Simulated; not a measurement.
The chromium ion Cr+, configuration [Ne] 3s1 3p6 3d5 4s1 (not the ground configuration). Method: scalar-relativistic Kohn-Sham, PBEsol, spin-polarised, spherical densities, finite nucleus; open shells are filled with parallel spins first; Fermi nuclear charge, rms radius 3.6452 fm; computed with a radial shooting solver on a logarithmic mesh with Libxc functionals.

Unscreened Slater integrals over Kohn-Sham orbitals (hartree). They are taken over the spin-up orbitals.

\begin{tabular}{lr}
integral & value \\ \hline
F0(4s,4s) & 0.32142 \\
F0(4s,3d) & 0.40104 \\
G2(4s,3d) & 0.055283 \\
F0(4s,3p) & 0.41223 \\
G1(4s,3p) & 0.026788 \\
F0(4s,3s) & 0.41440 \\
G0(4s,3s) & 0.018994 \\
F0(3d,3d) & 0.76907 \\
F2(3d,3d) & 0.35224 \\
F4(3d,3d) & 0.21846 \\
F0(3d,3p) & 0.84843 \\
F2(3d,3p) & 0.39772 \\
G1(3d,3p) & 0.49435 \\
G3(3d,3p) & 0.29805 \\
F0(3d,3s) & 0.86979 \\
G2(3d,3s) & 0.37415 \\
F0(3p,3p) & 0.95222 \\
F2(3p,3p) & 0.47658 \\
F0(3p,3s) & 0.97882 \\
G1(3p,3s) & 0.64907 \\
F0(3s,3s) & 1.0081 \\
\end{tabular}

Derived for the open shells (J is the average intra-shell exchange parameter used in DFT+U). 3d: Racah B = F2/49 - 5 F4/441 = 0.004712 hartree, C = 35 F4/441 = 0.01734 hartree, C/B = 3.68, F4/F2 = 0.620, J = (F2 + F4)/14 = 0.04076 hartree.

Cost: the calculation behind this took 0.17 s on one thread (processor not recorded).
